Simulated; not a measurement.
Consider the formal exchange of groups at a Zr–S bond: `C[O][Zr]([OH])([Cl])[S]C` + `CCOCN` → `CC[O][Zr]([OH])([Cl])[O]C` + `CSCN`.

Computed with an electronic-structure code on PBE0-D4/def2-TZVP structures; ΔE is electronic, products minus reactants. CBS: MP2 limit from def2 TZ/QZ plus the TZ coupled-cluster correction, frozen cores. def2 core potentials past Kr. For Zr outer-core shells are correlated without core-valence functions, which leaves a few kJ/mol of doubt a bond. Each species was taken in one conformer, which may not be the lowest. Close contacts that the SMILES don't draw, and that count in the energies: H···Zr 2.73 Å in `C[O][Zr]([OH])([Cl])[S]C`.

`C[O][Zr]([OH])([Cl])[S]C`:

```xyz
14

C    -0.609   -0.442    2.272
O    -0.463   -0.623    0.901
Zr   -0.351   -0.783   -0.985
O    -1.930   -1.537   -1.737
Cl    1.582   -2.073   -1.498
S    -0.115    1.455   -1.898
C     1.406    1.742   -0.930
H     0.246   -0.872    2.803
H    -0.669    0.625    2.510
H    -1.522   -0.930    2.627
H    -2.760   -1.987   -1.866
H     1.250    2.584   -0.257
H     1.711    0.879   -0.327
H     2.223    1.961   -1.617
```

`CCOCN`:

Z-matrix (Å, degrees):
```
C
C 1 1.507
H 1 1.092 2 110.6
H 1 1.092 2 110.5 3 -120.1
H 1 1.092 2 110.6 3 119.9
O 2 1.406 1 109.0 3 -60.0
H 2 1.102 1 110.4 3 179.0
H 2 1.102 1 110.4 3 61.0
C 6 1.416 2 112.6 1 180.0
N 9 1.419 6 112.1 2 180.0
H 9 1.099 6 109.2 2 58.9
H 9 1.099 6 109.2 2 -58.9
H 10 1.012 9 110.9 6 59.9
H 10 1.012 9 110.8 6 -59.9
```

`CC[O][Zr]([OH])([Cl])[O]C`:

```xyz
17

C     2.847   -0.359    0.556
C     1.644   -1.261    0.721
O     0.459   -0.526    0.781
Zr   -1.053    0.631    0.736
O    -0.477    2.460    0.705
Cl   -2.390    0.226    2.673
O    -2.087    0.242   -0.817
C    -2.747   -0.072   -1.998
H     3.764   -0.952    0.517
H     2.772    0.218   -0.369
H     2.923    0.339    1.392
H     1.735   -1.850    1.641
H     1.582   -1.969   -0.114
H    -0.178    3.350    0.547
H    -2.224   -0.872   -2.533
H    -3.766   -0.409   -1.784
H    -2.802    0.804   -2.652
```

`CSCN`:

```xyz
11

C    -0.596    1.499   -0.370
S    -1.193   -0.155   -0.737
C     0.305   -1.121   -0.342
N     0.736   -1.172    1.024
H    -0.335    1.610    0.685
H     0.262    1.757   -0.994
H    -1.408    2.192   -0.592
H     1.123   -0.746   -0.962
H     0.066   -2.128   -0.691
H     1.059   -0.270    1.347
H    -0.019   -1.467    1.632
```

```tsv
species	HF/def2-TZVPP energy (Eh)
`C[O][Zr]([OH])([Cl])[S]C`	-1133.48792
`CCOCN`	-248.24588
`CC[O][Zr]([OH])([Cl])[O]C`	-849.91051
`CSCN`	-531.84730
```

Work out ΔE.

ΔE = (-849.91051) + (-531.84730) − (-1133.48792) − (-248.24588) = -0.02401 Eh = -15.1 kcal/mol. CCSD(T)/CBS gives -14.4 kcal/mol.

Largest T1 diagnostic among the species: 0.016.

In def2-TZVPP, CCSD(T) changes the Hartree–Fock value by +1.5 kcal/mol (the triples alone add +0.6 kcal/mol) and MP2 changes it by +1.0 kcal/mol.

Wall-clock times of runs on species here (11 to 17 atoms): PBE0-D4/def2-TZVPP single point (4 runs), 2.3 to 4 s each on 2 to 4 threads, plus one NVIDIA H100 GPU for 2 of the runs; PBE0-D4/def2-TZVP relaxation (4 runs), 19 s to 2 min each on 2 to 4 threads, plus one NVIDIA H100 GPU for 2 of the runs; PBE0-D4/def2-TZVP vibrational analysis (2 runs), 1.9 to 3.2 min each on 2 threads, plus one NVIDIA H100 GPU for one of the runs; CCSD(T)/def2-TZVPP single point (4 runs), 11 s to 7.8 min each on 2 to 4 threads, plus one NVIDIA H100 GPU for 2 of the runs. They ran on AMD EPYC 7R13 or Arm Neoverse V1 (where recorded). Some hosts and some GPUs were shared, and the program was a development build.
